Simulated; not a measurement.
The numbers below are computed, except where a source is named.
The plutonium ion Pu53+, 41 electrons, occupied as [Kr] 4d5 (the NIST ground configuration). Code: a radial shooting solver on a logarithmic mesh with Libxc functionals. Model: scalar-relativistic Kohn-Sham, BLYP, spin-polarised, spherical densities, finite nucleus; open shells are filled with parallel spins first (spin-orbit coupling, left out, can overturn this in heavy ions); Fermi nuclear charge, rms radius 5.8948 fm.

Normalised radial functions P(r) = r R(r), r in bohr:

```
   r/bohr * 4s up (the largest magnitude, 2.25, reaches the edge; | marks zero)
0.0009653                             |   *
 0.001088                             |   *
 0.001227                             |    *
 0.001384                             |    *
  0.00156                             |    *
 0.001759                             |     *
 0.001983                             |     *
 0.002218                             |     *
 0.002501                             |      *
  0.00282                             |      *
 0.003179                             |      *
 0.003585                             |       *
 0.004042                             |       *
 0.004557                             |       *
 0.005138                             |       *
 0.005747                             |       *
 0.006479                             |      *
 0.007306                             |      *
 0.008237                             |     *
 0.009287                             |     *
  0.01047                             |    *
  0.01181                             |  *
  0.01331                             | *
  0.01489                             *
  0.01679                           * |
  0.01893                         *   |
  0.02134                       *     |
  0.02406                     *       |
  0.02713                   *         |
  0.03059                  *          |
  0.03449                 *           |
  0.03858                  *          |
  0.04349                   *         |
  0.04904                     *       |
  0.05529                         *   |
  0.06234                             *
  0.07029                             |    *
  0.07925                             |         *
  0.08936                             |             *
  0.09995                             |               *
   0.1127                             |                *
   0.1271                             |             *
   0.1433                             |        *
   0.1615                             |*
   0.1821                      *      |
   0.2053             *               |
   0.2315      *                      |
    0.259   *                         |
    0.292  *                          |
   0.3292    *                        |
   0.3712         *                   |
   0.4185               *             |
   0.4718                    *        |
    0.532                        *    |
   0.5998                          *  |
   0.6709                            *|
   0.7564                             *
   0.8529                             *
   0.9616                             *
```

4s up: eigenvalue -3923.5 eV, 3 radial nodes at r = 0.0149, 0.0619, 0.165 bohr, <r> = 0.287 bohr, 90 % of the charge inside 0.406 bohr.

Timing: the calculation behind this took 0.2 s of wall time on one thread (processor not recorded).
